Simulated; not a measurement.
Ra38+, 50 electrons, occupied as [Kr] 4d10 4f4 (the NIST ground configuration). All-electron calculation, non-relativistic Kohn-Sham, PBE, spin-polarised, spherical densities, point nucleus; open shells are filled with parallel spins first (spin-orbit coupling, left out, can overturn this in heavy ions); relativity is left out, which matters for an element this heavy. Program: a radial shooting solver on a logarithmic mesh with Libxc functionals.

Unscreened Slater integrals over Kohn-Sham orbitals (eV). They are taken over the spin-up orbitals.

| integral | value |
|---|---|
| F0(4f,4f) | 75.368 |
| F2(4f,4f) | 40.291 |
| F4(4f,4f) | 26.390 |
| F6(4f,4f) | 19.340 |
| F0(4f,4d) | 71.374 |
| F2(4f,4d) | 35.593 |
| F4(4f,4d) | 23.091 |
| G1(4f,4d) | 36.159 |
| G3(4f,4d) | 25.049 |
| G5(4f,4d) | 18.437 |
| F0(4f,4p) | 70.179 |
| F2(4f,4p) | 35.023 |
| G2(4f,4p) | 26.592 |
| G4(4f,4p) | 19.757 |
| F0(4f,4s) | 69.867 |
| G3(4f,4s) | 22.132 |
| F0(4d,4d) | 69.124 |
| F2(4d,4d) | 35.408 |
| F4(4d,4d) | 24.096 |
| F0(4d,4p) | 68.042 |
| F2(4d,4p) | 34.986 |
| G1(4d,4p) | 42.717 |
| G3(4d,4p) | 27.561 |
| F0(4d,4s) | 67.726 |
| G2(4d,4s) | 32.647 |
| F0(4p,4p) | 67.223 |
| F2(4p,4p) | 35.244 |
| F0(4p,4s) | 66.928 |
| G1(4p,4s) | 45.226 |
| F0(4s,4s) | 66.677 |

Derived for the open shells (J is the average intra-shell exchange parameter used in DFT+U). 4f: F4/F2 = 0.655, F6/F2 = 0.480, J = (286 F2 + 195 F4 + 250 F6)/6435 = 3.342 eV.

Run time: the run behind this took 0.16 s of wall time on one thread (processor not recorded).
